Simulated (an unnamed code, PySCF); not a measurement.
C3H8OSi2, SMILES CO[Si@@H]1C=C[SiH2]1. Atoms are numbered in the order given.

```xyz
14

C      2.9611    -0.4108     0.2073
O      1.7436     0.2975     0.1812
Si     0.2217    -0.3609     0.3644
C     -0.7114    -0.9139    -1.1853
C     -1.8279    -0.1384    -1.1905
Si    -1.6312     1.0678     0.2645
H      3.7808     0.2950     0.4154
H      3.1678    -0.8984    -0.7634
H      2.9715    -1.1916     0.9917
H      0.3201    -1.4349     1.4058
H     -0.5216    -1.6917    -1.9376
H     -2.6327    -0.2504    -1.9299
H     -2.7172     1.0423     1.2920
H     -1.4186     2.4888    -0.1425
```

Geometry optimised at B3LYP-D3(BJ)/def2-SVP. The structure was generated by enumeration; whether it is a known compound was not checked. Other conformers were not sampled.

Two levels are set side by side: PBE-D3(BJ)/def2-SVP (unnamed code) and B3LYP-D3(BJ)/def2-SVP (unnamed code). Each level has its own optimised geometry; the coordinates shown are those of the second. Frequencies come from the Hessian of PySCF at each geometry. Differences are taken from unrounded values.

```json
[
 {"quantity": "mean bond length (Å)", "B3LYP-D3(BJ)": "1.469"},
 {"quantity": "bond C1–O2 (Å)", "B3LYP-D3(BJ)": "1.409"},
 {"quantity": "bond O2–Si3 (Å)", "B3LYP-D3(BJ)": "1.668"},
 {"quantity": "bond Si3–C4 (Å)", "B3LYP-D3(BJ)": "1.892"},
 {"quantity": "bond Si3–Si6 (Å)", "B3LYP-D3(BJ)": "2.342"},
 {"quantity": "bond C4–C5 (Å)", "B3LYP-D3(BJ)": "1.359"},
 {"quantity": "bond C5–Si6 (Å)", "B3LYP-D3(BJ)": "1.900"},
 {"quantity": "bond C1–H7 (Å)", "B3LYP-D3(BJ)": "1.102"},
 {"quantity": "bond C1–H8 (Å)", "B3LYP-D3(BJ)": "1.106"},
 {"quantity": "bond C1–H9 (Å)", "B3LYP-D3(BJ)": "1.107"},
 {"quantity": "bond Si3–H10 (Å)", "B3LYP-D3(BJ)": "1.499"},
 {"quantity": "bond C4–H11 (Å)", "B3LYP-D3(BJ)": "1.099"},
 {"quantity": "bond C5–H12 (Å)", "B3LYP-D3(BJ)": "1.099"},
 {"quantity": "bond Si6–H13 (Å)", "B3LYP-D3(BJ)": "1.495"},
 {"quantity": "bond Si6–H14 (Å)", "B3LYP-D3(BJ)": "1.493"},
 {"quantity": "highest harmonic wavenumber (cm⁻¹)", "B3LYP-D3(BJ)": "3135"},
 {"quantity": "mean harmonic wavenumber (cm⁻¹)", "B3LYP-D3(BJ)": "1221"},
 {"quantity": "zero-point energy (kcal/mol)", "B3LYP-D3(BJ)": "62.86"}
]
```

Q: What does PBE-D3(BJ) give, and how far is it from B3LYP-D3(BJ)? (The exact figures need the calculation; the answer reports its results.)

A: 
```
quantity                            PBE-D3(BJ)  PBE-D3(BJ) minus B3LYP-D3(BJ)
----------------------------------  ----------  -----------------------------
mean bond length (Å)                     1.478                          0.009
bond C1–O2 (Å)                           1.414                          0.005
bond O2–Si3 (Å)                          1.682                          0.014
bond Si3–C4 (Å)                          1.897                          0.005
bond Si3–Si6 (Å)                         2.347                          0.005
bond C4–C5 (Å)                           1.368                          0.008
bond C5–Si6 (Å)                          1.905                          0.005
bond C1–H7 (Å)                           1.110                          0.008
bond C1–H8 (Å)                           1.114                          0.008
bond C1–H9 (Å)                           1.116                          0.009
bond Si3–H10 (Å)                         1.514                          0.015
bond C4–H11 (Å)                          1.107                          0.008
bond C5–H12 (Å)                          1.107                          0.008
bond Si6–H13 (Å)                         1.509                          0.014
bond Si6–H14 (Å)                         1.507                          0.014
highest harmonic wavenumber (cm⁻¹)        3071                            -65
mean harmonic wavenumber (cm⁻¹)           1185                            -37
zero-point energy (kcal/mol)             60.97                          -1.89
```

GGA bonds tend to be longer and softer than those of functionals with exact exchange. Differences between two approximate levels are no errors against the true value.
